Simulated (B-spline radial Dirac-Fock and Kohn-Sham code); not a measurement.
Elastic scattering of 21.4 keV electrons by the Th atom

Method: relativistic (Dirac) partial waves in the static field of the Dirac-Fock atom with Furness-McCarthy exchange, without polarisation or absorption potentials. Computed with a B-spline atomic structure program.

| θ (°) | dσ/dΩ (a₀²/sr) | Sherman function |
| --- | --- | --- |
| 0 | 1120 | 0.000 |
| 0.5 | 884 | 0.000 |
| 1 | 505 | 0.000 |
| 2 | 151 | 0.000 |
| 4 | 27.0 | 0.000 |
| 8 | 3.53 | 0.001 |
| 12 | 1.05 | 0.002 |
| 16 | 0.435 | 0.001 |
| 24 | 0.134 | -0.009 |
| 32 | 0.0576 | -0.019 |
| 45 | 0.0202 | 0.018 |
| 60 | 0.00816 | 0.130 |
| 75 | 0.00423 | 0.147 |
| 90 | 0.00282 | -0.054 |
| 105 | 0.00246 | -0.304 |
| 120 | 0.00257 | -0.391 |
| 135 | 0.00286 | -0.338 |
| 150 | 0.00316 | -0.232 |
| 165 | 0.00337 | -0.115 |
| 180 | 0.00345 | 0.000 |

The total elastic cross section is 3.02 a₀², the first transport cross section 0.0647 a₀² and the second, weighted with (3/2) sin²θ, 0.114 a₀². The mean deflection is ⟨1 − cos θ⟩ = 0.0214, and 0.57 % of the collisions scatter beyond 90°.

On this grid of angles the cross section has a minimum near 105°.

Phase shifts modulo π (rad) for κ = −1 to −5: 0.284, -1.391, 0.698, -0.033, -0.558.
